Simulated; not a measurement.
All-electron atom: Cf84+ in [Ne] 3s2 3p2.

Method: scalar-relativistic Kohn-Sham, LDA (Slater exchange, VWN5 correlation), spin-polarised, spherical densities, finite nucleus; open shells are filled with parallel spins first (spin-orbit coupling, left out, can overturn this in heavy ions); Fermi nuclear charge, rms radius 5.84 fm (estimated from 0.836 A^(1/3) + 0.57 fm); computed with a radial shooting solver on a logarithmic mesh with Libxc functionals.

Energy parts (eV):
total: -624150.12
kinetic: 800764.89
electron-nucleus: -1462512.58
Hartree: 43378.24
exchange-correlation: -5780.66

Orbitals (lengths in bohr, moments of r in powers of bohr):
\begin{tabular}{lrrr}
orbital & occ. & eigenvalue (eV) & <r^4> \\ \hline
1s up & 1 & -143820.5 & 1.388e-07 \\
1s down & 1 & -143808.3 & 1.388e-07 \\
2s up & 1 & -34031.65 & 0.00001757 \\
2s down & 1 & -34021.21 & 0.00001755 \\
2p up & 3 & -29169.54 & 0.00001672 \\
2p down & 3 & -29156.63 & 0.00001669 \\
3s up & 1 & -13712.06 & 0.0004874 \\
3s down & 1 & -13676.11 & 0.0004882 \\
3p up & 2 & -12317.85 & 0.0005584 \\
3p down & 0 & -12282.17 & 0.0005598 \\
\end{tabular}

The highest occupied level is 3p up at -12317.8 eV. Summed over all electrons, <r^2> = 0.09888 bohr^2, which gives a Langevin (diamagnetic) susceptibility term of -0.0783 x 10^-6 cm^3/mol. The density falls to 0.001 e/bohr^3 at r = 0.41 bohr.

Time and hardware: the run behind this needed 0.11 s (wall time) on one thread (processor not recorded).
